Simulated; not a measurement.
The numbers below are computed, except where a source is named.
Species: Rn50+. Configuration: [Kr].

Level of theory: Dirac Kohn-Sham, PBE, spin-unpolarised, spherical densities, point nucleus (a radial shooting solver on a logarithmic mesh with Libxc functionals).

Energy parts (eV):
part                       energy
total                  -593355.73
kinetic                 713497.27
electron-nucleus      -1413128.60
Hartree                 114951.14
exchange-correlation     -8675.54

Orbitals (lengths in bohr, moments of r in powers of bohr; r(90%) holds 90 % of the orbital's charge):
orbital  occ.  eigenvalue (eV)       <r^4>  <1/r>  r(90%)
1s1/2       2        -101089.0   2.779e-07  109.5  0.0277
2s1/2       2        -20538.32  0.00003878  27.33  0.0983
2p1/2       2        -19860.15  0.00002262  27.23  0.0856
2p3/2       4        -17104.48  0.00003861  21.10  0.0981
3s1/2       2        -6916.524    0.001309  10.14   0.236
3p1/2       2        -6618.500    0.001117  10.04   0.227
3p3/2       4        -5974.140    0.001619  8.436   0.249
3d3/2       4        -5506.366    0.001021  8.318   0.223
3d5/2       6        -5369.965    0.001138  7.975   0.229
4s1/2       2        -3259.297     0.01900  4.844   0.456
4p1/2       2        -3128.231     0.01851  4.765   0.455
4p3/2       4        -2915.415     0.02432  4.215   0.486

The highest occupied level is 4p3/2 at -2915.4 eV. For comparison, the ionisation energy in NIST's Atomic Spectra Database is 2944 eV (theoretical). In exact Kohn-Sham theory the highest level is minus the ionisation energy, but local and semilocal functionals leave it too shallow, through self-interaction and a potential that decays too fast; potentials with the right tail come closer.

The run behind this needed 0.1 s on one thread (processor not recorded).
